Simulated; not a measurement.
Reaction (redistribution): `[NH2][Ta]([F])(=[S])[Cl]` + `[NH2][Al]1[SiH2][S]1` → `[NH2][Ta]([NH2])(=[S])[Cl]` + `[F][Al]1[SiH2][S]1`

Gas-phase electronic energies from the program, PBE0-D4/def2-TZVP geometries. CCSD(T)/CBS adds triple-zeta CCSD(T) − MP2 to the extrapolated MP2 energy (def2 sets, frozen cores). Functionals use def2-TZVPP. Elements past krypton have def2 core potentials. For Ta outer-core shells are correlated without core-valence functions, which leaves a few kJ/mol of doubt a bond. One conformer a species, not always the lowest.

`[NH2][Ta]([F])(=[S])[Cl]`:

Z-matrix (Å, degrees):
```
Ta
F 1 1.870
S 1 2.151 2 111.3
N 1 1.945 2 109.5 3 -115.7
Cl 1 2.296 2 109.9 3 123.7
H 4 1.009 1 126.3 2 121.2
H 4 1.012 1 122.8 2 -58.1
```

`[NH2][Al]1[SiH2][S]1`:

```xyz
8

N     1.479   -1.611   -0.019
Al    0.207   -0.404    0.026
Si   -0.962    1.585   -0.075
S    -1.926   -0.337    0.426
H     2.442   -1.417   -0.238
H     1.346   -2.592    0.166
H    -1.067    2.580    1.026
H    -1.519    2.197   -1.311
```

`[NH2][Ta]([NH2])(=[S])[Cl]`:

```xyz
9

N    -1.672    0.039    0.241
Ta    0.158   -0.594   -0.063
N     1.423    0.903   -0.124
S     0.705   -1.849    1.604
Cl    0.230   -1.709   -2.092
H    -2.140    0.735   -0.325
H    -2.262   -0.241    1.011
H     1.335    1.704   -0.735
H     2.223    1.011    0.482
```

`[F][Al]1[SiH2][S]1`:

Cartesian coordinates in Å:
```
F 2.468 1.361 1.021
Al 1.059 0.718 0.487
Si -0.515 -0.724 -0.375
S -0.992 1.342 0.286
H -1.244 -1.759 0.403
H -0.776 -0.939 -1.822
```

Problem. Is it downhill or uphill in electronic energy at CCSD(T)/CBS, and by how much? (An estimate is asked.)

Solution. The program gave: Downhill: ΔE = -14.0 kJ/mol.

Problem. What do these levels give: PBE0-D4, BHLYP-D4, PBE-QIDH, r2SCAN, r2SCAN0, CAM-B3LYP? (Estimate.)

Solution. Computed: PBE0-D4 -3.5, BHLYP-D4 -6.5, PBE-QIDH -8.3, r2SCAN -0.1, r2SCAN0 -3.5, CAM-B3LYP -0.8 kJ/mol.

Problem. What do rigid-rotor, harmonic-oscillator terms from PBE0-D4/def2-TZVP frequencies (298.15 K, 1 bar) make of the CCSD(T)/CBS value? (Estimate.)

Solution. Computed: ΔZPE = -0.7 kJ/mol, ΔH = -14.6 kJ/mol, ΔS = 1 J/(mol·K), ΔG = -14.9 kJ/mol.

Largest T1 diagnostic among the species: 0.020.

From r2SCAN to r2SCAN0 (25 % exact exchange), in def2-TZVPP and without D4, ΔE moves by −3.3 kJ/mol. Leaving LDA and LC-ωPBE aside and taking each functional with its dispersion term where it has one, the values, not all of them listed here, spread over 8.4 kJ/mol, from PBE-QIDH to B97M-V. At CCSD(T), def2-SVP lies +5.6 kJ/mol from the extrapolated value and def2-TZVPP +2.2 kJ/mol.

Wall-clock times of runs on species here (6 to 9 atoms): CCSD(T)/def2-SVP single point (4 runs), 1.4 to 4.8 s each; LC-wPBE/def2-TZVPP single point (3 runs), 1.1 to 3 s each; BHLYP-D4/def2-TZVPP single point (4 runs), 1.2 to 3.6 s each; B97M-V/def2-TZVPP single point (4 runs), 2.7 to 11 s each; CCSD(T)/def2-TZVPP single point (4 runs), 34 to 65 s each; PBE0-D4/def2-TZVP vibrational analysis (4 runs), 39 s to 2.2 min each. They ran on 2 to 4 threads of AMD EPYC 9R45 or Arm Neoverse V2 (where recorded). Some hosts were shared, and the program was a development build.
